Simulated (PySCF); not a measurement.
Isomers of C2H9FGeSi, mass 153.967 u with the commonest isotopes. The calculation used PBE0-D3(BJ)/def2-SVP geometry optimisation, gas phase (PySCF 2.14.0). One conformer each, none proved a minimum here; rigid rotors.

Task: Order these by rotational constant B, smallest first.
A. `[CH3:1][C@H:2]([F:3])[GeH2:4][SiH3:5]` with C1–C2–Ge4–Si5 71°
B. `[CH3:1][SiH2:2][C@H:3]([F:4])[GeH3:5]` with C1–Si2–C3–F4 -175°
C. `C[Si](C)(F)[GeH3]`
D. `[CH3:1][SiH2:2][GeH2:3][CH2:4][F:5]` with C1–Si2–Ge3–C4 40°, Si2–Ge3–C4–F5 38°

Result: C (1309 MHz), B (1417 MHz), A (1647 MHz), D (1817 MHz).

Task: Order these by radius of gyration √(Σ m r²/M), largest first.
A. `C[Si](C)(F)[GeH3]`
B. `[CH3:1][SiH2:2][GeH2:3][CH2:4][F:5]` with C1–Si2–Ge3–C4 40°, Si2–Ge3–C4–F5 38°
C. `[CH3:1][C@H:2]([F:3])[GeH2:4][SiH3:5]` with C1–C2–Ge4–Si5 71°
D. `[CH3:1][SiH2:2][C@H:3]([F:4])[GeH3:5]` with C1–Si2–C3–F4 -175°

Result: D (1.797 Å), A (1.745 Å), B (1.683 Å), C (1.656 Å).

Task: Order these by dipole moment, largest first.
A. `[CH3:1][SiH2:2][GeH2:3][CH2:4][F:5]` with C1–Si2–Ge3–C4 40°, Si2–Ge3–C4–F5 38°
B. `[CH3:1][C@H:2]([F:3])[GeH2:4][SiH3:5]` with C1–C2–Ge4–Si5 71°
C. `[CH3:1][SiH2:2][C@H:3]([F:4])[GeH3:5]` with C1–Si2–C3–F4 -175°
D. `C[Si](C)(F)[GeH3]`

Result: C (2.12 D), D (1.95 D), B (1.60 D), A (1.39 D).

```csv
SMILES,point group,Ia (u·Å²),Ib (u·Å²),Ic (u·Å²),κ,μa (D),μb (D),μc (D)
C[SiH2][GeH2][CH2]F,C1,188.33,278.20,405.63,-0.21,0.23,0.16,1.36
C[SiH2][C@H](F)[GeH3],C1,158.02,356.58,479.67,-0.66,0.61,1.84,0.87
C[C@H](F)[GeH2][SiH3],C1,168.98,306.93,368.15,-0.66,0.55,0.96,1.16
C[Si](C)(F)[GeH3],near Cs,156.03,385.94,395.30,-0.97,0.63,0.01,1.85
```

Run times: 4 timed runs behind this (PBE0-D3(BJ)/def2-SVP geometry optimisation; inputs of 14 atoms) took 92 s to 3 min of wall time each, on one thread of Arm Neoverse N1 or Arm Neoverse V2. The hosts were shared with other jobs, which can slow a run.
